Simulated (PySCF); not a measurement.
Family: icosahedral heteroboranes. All species are isolated molecules in the gas phase. Each species was relaxed from one start; no search for lower structures was made at this level. In the def2 sets, heavy atoms carry core potentials.

The dipole moment from two functionals at the same geometries (PBE0-D3(BJ)/def2-SVP), both in PySCF: PBE-D3(BJ)/def2-SVPD and ωB97X-D3(BJ)/def2-SVPD. 

```
species          PBE-D3(BJ)/def2-SVPD (D)  ωB97X-D3(BJ)/def2-SVPD (D)
---------------  ------------------------  --------------------------
NB11H12                              4.37                        4.62
SeB11H11                             4.07                        4.36
TeB11H11                             5.50                        5.88
para-Si2B10H12                       0.00                        0.00
ortho-As2B10H10                      3.83                        4.06
ortho-P2B10H10                       2.69                        2.92
```

Over these rows, drawn at random from the members with no instability flagged (it was tested for open shells, ions and some series alone), PBE minus ωB97X-D3(BJ): mean -0.23 D, from -0.38 D to 0.00 D.
